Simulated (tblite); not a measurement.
Species: C4H13ClO2Si2.
Numbering: `[CH3:1][CH:2]([CH3:3])[O:4][C@H:5]([O:6][SiH3:7])[SiH2:8][Cl:9]` (hydrogens: H10, H11, H12 on C1; H13 on C2; H14, H15, H16 on C3; H17 on C5; H18, H19, H20 on Si7; H21, H22 on Si8)

Computed with GFN2-xTB (tblite), gas phase: L-BFGS steps from a force-field or distance-geometry start until the largest atomic force falls under 0.01 eV/Å.

Step 45: E = -855.5547 eV
```
atom  x, y, z in Å  |  force x, y, z in eV/Å
C1     -1.4654   -0.2487    1.8518   -0.078   0.071  -0.091
C2     -1.2772   -0.7296    0.4105    0.047   0.066  -0.035
C3     -2.6327   -0.8509   -0.3077    0.123  -0.011   0.013
O4     -0.5470    0.2351   -0.3594   -0.041   0.102  -0.053
C5      0.8359    0.1978   -0.4993   -0.026  -0.011  -0.096
O6      1.4930    0.5969    0.6649    0.057   0.137   0.013
Si7     2.9253    0.1181    1.2418    0.117  -0.136   0.051
Si8     0.9331    1.4210   -1.9861    0.069  -0.030  -0.039
Cl9     0.6367    0.3222   -3.6437   -0.093  -0.018   0.079
H10    -2.2298   -0.8479    2.3396    0.122  -0.092   0.074
H11    -1.8104    0.7797    1.8308   -0.046   0.125  -0.026
H12    -0.5437   -0.2767    2.4268    0.038  -0.103  -0.088
H13    -0.7191   -1.6811    0.3942   -0.143   0.041   0.004
H14    -2.5532   -1.5160   -1.1614    0.024  -0.028  -0.063
H15    -3.4209   -1.2149    0.3469    0.148  -0.040   0.048
H16    -2.9173    0.1337   -0.6763    0.039  -0.035   0.086
H17     1.2029   -0.8091   -0.7599   -0.193  -0.137  -0.006
H18     4.0814    0.4474    0.3946   -0.172   0.060  -0.069
H19     2.9534    0.8397    2.5000   -0.069   0.015   0.024
H20     2.9425   -1.3449    1.3965   -0.023   0.042   0.017
H21    -0.1290    2.3979   -1.8048   -0.004  -0.022  -0.004
H22     2.2313    2.0499   -2.2035    0.105   0.004   0.159
```

Step 46: E = -855.5626 eV
```
atom  x, y, z in Å  |  force x, y, z in eV/Å
C1     -1.4656   -0.2489    1.8523   -0.051   0.044  -0.056
C2     -1.2781   -0.7282    0.4101    0.035   0.060  -0.010
C3     -2.6302   -0.8524   -0.3092    0.070  -0.021  -0.006
O4     -0.5505    0.2396   -0.3579   -0.001   0.064  -0.037
C5      0.8317    0.1986   -0.4996    0.027   0.003  -0.059
O6      1.4927    0.6010    0.6635    0.059   0.095   0.018
Si7     2.9245    0.1182    1.2429    0.025  -0.119   0.037
Si8     0.9369    1.4222   -1.9835    0.069   0.008  -0.046
Cl9     0.6365    0.3197   -3.6345   -0.096  -0.042   0.027
H10    -2.2247   -0.8498    2.3491    0.135  -0.073   0.024
H11    -1.8103    0.7791    1.8339   -0.059   0.132  -0.027
H12    -0.5397   -0.2765    2.4216    0.027  -0.093  -0.087
H13    -0.7215   -1.6802    0.3951   -0.114   0.046  -0.006
H14    -2.5520   -1.5143   -1.1651    0.046  -0.043  -0.065
H15    -3.4179   -1.2190    0.3429    0.122  -0.055   0.077
H16    -2.9182    0.1304   -0.6762    0.030   0.014   0.075
H17     1.1983   -0.8100   -0.7597   -0.211  -0.101   0.011
H18     4.0732    0.4472    0.3910   -0.117   0.073  -0.090
H19     2.9537    0.8403    2.5012   -0.067   0.007   0.018
H20     2.9383   -1.3447    1.3912   -0.022   0.031   0.029
H21    -0.1262    2.4010   -1.8114    0.014  -0.027   0.005
H22     2.2387    2.0463   -2.2014    0.080  -0.004   0.168
```

Task: Estimate the geometry and energy of step 47. (The exact step hangs on the optimiser's Hessian estimate; all steps are aligned on step 46, rigid shifts and turns removed.)

Result: E = -855.5818 eV, largest force 0.259 eV/Å
```
atom  x, y, z in Å  |  force x, y, z in eV/Å
C1     -1.4645   -0.2461    1.8489    0.029   0.158  -0.043
C2     -1.2796   -0.7255    0.4062   -0.024   0.087  -0.014
C3     -2.6246   -0.8610   -0.3101   -0.104   0.005  -0.048
O4     -0.5639    0.2472   -0.3684    0.202  -0.095   0.089
C5      0.8198    0.1987   -0.5023    0.135   0.072   0.099
O6      1.4844    0.6138    0.6643    0.002  -0.041  -0.039
Si7     2.9159    0.1191    1.2456   -0.195  -0.048  -0.023
Si8     0.9547    1.4240   -1.9751   -0.001   0.146  -0.048
Cl9     0.6346    0.3150   -3.6082   -0.101  -0.101  -0.114
H10    -2.1963   -0.8582    2.3718    0.091  -0.066  -0.055
H11    -1.8245    0.7812    1.8322   -0.017  -0.015  -0.006
H12    -0.5246   -0.2633    2.3964    0.012  -0.030  -0.063
H13    -0.7297   -1.6791    0.3964    0.000   0.045  -0.034
H14    -2.5514   -1.5074   -1.1788    0.087  -0.052  -0.027
H15    -3.4000   -1.2420    0.3451    0.042  -0.102   0.094
H16    -2.9286    0.1220   -0.6598    0.008   0.064   0.052
H17     1.1875   -0.8151   -0.7528   -0.255   0.004   0.046
H18     4.0401    0.4462    0.3736    0.028   0.107  -0.141
H19     2.9556    0.8410    2.5037   -0.064  -0.004   0.015
H20     2.9214   -1.3417    1.3752   -0.022  -0.033   0.068
H21    -0.1035    2.4193   -1.8210    0.098  -0.087   0.017
H22     2.2667    2.0316   -2.1867    0.051  -0.017   0.174
```

The energy changes by -0.0192 eV. The first-order estimate −F·Δx gives -0.0304 eV and the mean of the old and new forces, exact on a quadratic surface, -0.0192 eV. The step makes an angle of 58° with the force vector and moves no atom by more than 0.037 Å.

The cost below is that of the whole relaxation. Time: 2.5 s wall. Hardware: one thread of an Intel Xeon at 2.70 GHz, shared host with 64 logical CPUs at a one-minute load of 61.
